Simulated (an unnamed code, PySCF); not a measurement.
Reaction (SMILES): COBOC [dimethoxyborane] -> COB[O] + [CH3] (CH3) (the C-O bond at the site shown breaks; other sites are not compared here)
Each molecule is optimised on its own at B3LYP-D3(BJ)/def2-TZVP (unnamed code), one conformer each, not searched for the lowest. Frequencies are from the unnamed code or PySCF.

Property: bond dissociation energy (0 K, with B3LYP-D3(BJ) harmonic zero-point energies), in kcal/mol. Cores are frozen in the correlated levels unless marked. Open shells are spin-unrestricted. Spin-orbit coupling is left out. Non-relativistic unless marked X2C. CBS marks a two-point X^-3 extrapolation of the correlation energy; Hartree-Fock from the larger set. [CCSD(T)-MP2]/basis is that difference in the basis named.

```
level                                                     program  bond dissociation energy (kcal/mol)  minus last row
-------------------------------------------------  --------------  -----------------------------------  --------------
HF/STO-3G                                                 unnamed                                 60.5           -28.5
HF/6-31G                                                  unnamed                                 46.2           -42.8
BLYP-D3(BJ)/def2-TZVPD                            unnamed + dftd3                                 79.1            -9.9
BLYP-D4/def2-TZVPD                                unnamed + dftd4                                 79.6            -9.4
revPBE-D3(BJ)/def2-TZVPD                          unnamed + dftd3                                 79.1            -9.9
revPBE-D4/def2-TZVPD                              unnamed + dftd4                                 80.5            -8.5
r2SCAN-D3(BJ)/def2-TZVPD                          unnamed + dftd3                                 78.3           -10.7
PBE0/6-31G*                                               unnamed                                 85.0            -4.0
PBE0/def2-SVP                                             unnamed                                 85.8            -3.2
PBE0-D4/def2-TZVPD                                unnamed + dftd4                                 84.0            -5.0
r2SCAN0-D4/def2-TZVPD                             unnamed + dftd4                                 78.1           -10.9
HSE06-D3(BJ)/def2-TZVPD                           unnamed + dftd3                                 83.8            -5.2
CAM-B3LYP-D3(BJ)/def2-TZVPD                       unnamed + dftd3                                 84.3            -4.7
LC-wPBE-D4/def2-TZVPD                             unnamed + dftd4                                 85.7            -3.3
PBE-QIDH/def2-TZVPD                                       unnamed                                 87.3            -1.7
RI-MP2/CBS(cc-pVTZ,cc-pVQZ)                               unnamed                                 98.1             9.1
SCS-MP2/STO-3G                                            unnamed                                 82.8            -6.2
CCSD/cc-pVTZ                                              unnamed                                 83.2            -5.8
CCSD(T)/STO-3G                                            unnamed                                 81.7            -7.3
X2C-CCSD(T)/cc-pVTZ-DK                                    unnamed                                 85.9            -3.1
RI-MP2/CBS(cc-pVTZ,cc-pVQZ)+[CCSD(T)-MP2]/cc-pVTZ         unnamed                                 89.0             0.0
```
